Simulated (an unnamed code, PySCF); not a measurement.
**Worked example: transport gap, exciton binding and injection barriers**

C₂H₄BN₃, SMILES NB1N=CC=N1.

Geometry: B3LYP-D3(BJ)/def2-SVP. This is a generated structure with no PubChem entry under its InChIKey; it may be hypothetical. The values are those of a single conformer.

Gas-phase, vertical values: ionisation energy 9.39 eV and electron affinity 0.65 eV from ΔSCF with PBE/def2-SVPD (unnamed code); S1 2.65 eV and T1 2.28 eV from TDA-PBE/def2-SVPD (PySCF). Assume, for the exercise, a film of permittivity 4.0, a cavity radius of 6.0 Å and electrodes of work function 5.3 eV (anode) and 2.9 eV (cathode), with aligned vacuum levels.

Problem. Work out the fundamental gap and exciton binding energy in the gas phase, the levels in the film by Born's model, the injection barriers and the thermal weight of S1 against T1 at 298 K.

Solution. 
Fundamental gap IE − EA = 8.74 eV; exciton binding = gap − S1 = 6.09 eV.
Born polarisation P = (14.3996 eV Å / 2r)(1 − 1/ε) = 0.90 eV. Film: IE = 8.49 eV, EA = 1.55 eV, transport gap 6.94 eV; with S1 unchanged the binding falls to 4.29 eV.
Hole barrier IE − Φ(anode) = 3.19 eV; electron barrier Φ(cathode) − EA = 1.35 eV (a negative value means no barrier, and the level would pin).
ΔE(ST) = S1 − T1 = 0.37 eV, and the triplet has three sublevels, so the ratio S1/T1 is (1/3) exp(−ΔE/kT) = 1.9e-7 with kT = 0.02569 eV: too wide a gap for thermal return to the singlet. All inputs carry the errors of their functional, and relaxed states would shift them.
